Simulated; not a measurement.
Problem. Species: Sg+. Configuration: [Hg] 5f14 6p4 6d3 7s2 7d2 (not the ground configuration). Calculated with a radial shooting solver on a logarithmic mesh with Libxc functionals: Dirac Kohn-Sham, LDA (Slater exchange, Perdew-Wang correlation), spin-unpolarised, spherical densities, finite nucleus; open shells are shared between the two j in proportion to 2j + 1; Fermi nuclear charge, rms radius 5.97 fm (estimated from 0.836 A^(1/3) + 0.57 fm). Some entries of the table are withheld. Estimate them.

orbital     occ.  eigenvalue (eV)  r(max) (bohr)  <r> (bohr)
1s1/2          2        -165028.5       0.006087     0.01089
2s1/2          2        -32678.19        0.03847     0.04473
2p1/2          2        -31757.03        0.02597     0.03524
2p3/2          4        -23794.62        0.03693     0.04758
3s1/2          2        -8630.021         0.1099         (1)
3p1/2          2        -8187.547         0.1005      0.1093
3p3/2          4        -6287.030         0.1219      0.1313
3d3/2          4        -5589.620        0.09253      0.1122
3d5/2          6        -5242.835        0.09793      0.1184
4s1/2          2        -2398.730         0.2433      0.2530
4p1/2          2        -2186.867         0.2377      0.2489
4p3/2          4        -1657.456         0.2776      0.2900
4d3/2          4        -1324.435         0.2637      0.2822
4d5/2          6        -1234.168         0.2743      0.2935
4f5/2          6        -795.2735         0.2260      0.2738
4f7/2          8        -769.3640         0.2306      0.2792
5s1/2          2        -602.5152         0.4887      0.5063
5p1/2          2        -511.0256         0.4953      0.5175
5p3/2          4        -365.8262         0.5726      0.6017
5d3/2          4        -232.0745         0.5983      0.6464
5d5/2          6        -210.9703         0.6215      0.6735
6s1/2          2        -116.4239         0.9973       1.073
6p1/2    1.33333         -86.1876          1.060       1.161
6p3/2    2.66667         -59.3708          1.257       1.391
5f5/2          6         -58.3768         0.6969         (2)
5f7/2          8         -54.5887         0.7114         (3)
6d3/2        1.2         -25.1197          1.548       1.816
6d5/2        1.8         -22.8520          1.628       1.913
7s1/2          2         -22.7728          2.258       2.486
7d3/2        0.8          -5.1995          4.687       5.265
7d5/2        1.2          -4.9488          4.900       5.472

Solution. 
(1) 3s1/2 <r> (bohr): 0.1177
(2) 5f5/2 <r> (bohr): 0.8406
(3) 5f7/2 <r> (bohr): 0.8622

The calculation behind this needed 0.22 s of wall time on one thread (processor not recorded).
